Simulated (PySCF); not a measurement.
## Finite-field polarisability of N (nitrogen, neutral)

[He] 2s2 2p3, high-spin 4S determinant. Calculation: PySCF 2.14, in dyall-acv3z (15s9p4d2f, 76 functions); scalar relativity by spin-free X2C-1e. Frozen: 1s2. Energy changes in a uniform field (μhartree):

| axis | F (au) | HF | MP2 | CCSD | CCSD(T) |
| --- | --- | --- | --- | --- | --- |
| x | 0.0053 | -99.897 | -99.969 | -100.586 | -101.265 |
| x | 0.0106 | -399.753 | -400.099 | -402.568 | -405.291 |

(1) Derive α along x at CCSD(T) from the two fields.

(2) And the mean polarisability at each level?

Results:

(1) With ΔE = −αF²/2 − γF⁴/24, α = −(16 ΔE(F) − ΔE(2F))/(6F²) = 7.209 bohr³.

(2) HF 7.112, MP2 7.116, CCSD 7.160, CCSD(T) 7.209 bohr³. Reference: 7.4 ± 0.2 bohr³ (recommended; Schwerdtfeger and Nagle, table of static dipole polarizabilities (2023 update)).
